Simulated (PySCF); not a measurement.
Level of theory: delta-SCF UKS SCAN, pcX-2 on the ionised atom, pcseg-1 elsewhere, spin-free X2C in PySCF 2.14.0. Geometries: PBE0-D3(BJ)/def2-SVP; isolated species, one conformer each. Values against the vacuum level.

Task: Rank by computed C 1s binding energy, lowest first.
A. C6 in `[F:1][C:2]([F:3])=[C:4]([F:5])[C:6]([F:7])([F:8])[F:9]`
B. C1 in `[CH:1]#[C:2][CH2:3][C:4]#[CH:5]`
C. C2 in `[F:1][c:2]1[cH:3][n:4][c:5]([F:6])[n-:7]1`
D. C2 in `[O-:1]/[CH:2]=[CH:3]/[Cl:4]`

Result: D (286.35 eV), C (287.49 eV), B (290.47 eV), A (299.29 eV).

From the lowest up, the atoms are bonded to: O, C (double bond) and H in a species of charge -1 (286.35); F, N (aromatic in the SMILES) and C (aromatic in the SMILES) in a species of charge -1 (287.49); C (triple bond) and H (290.47); 3 F and C (299.29).

1 of these hole states is spin-contaminated (⟨S²⟩ 0.99, against 0.75; counted from 0.85) and less certain. The basis sets have no added diffuse functions, a weakness for anions.

Timing: 4 timed runs behind this (inputs of 6 to 9 atoms) took 15 to 46 s of wall time each, on one thread of Arm Neoverse N1 (where recorded). Some hosts were shared with other jobs, which can slow a run.
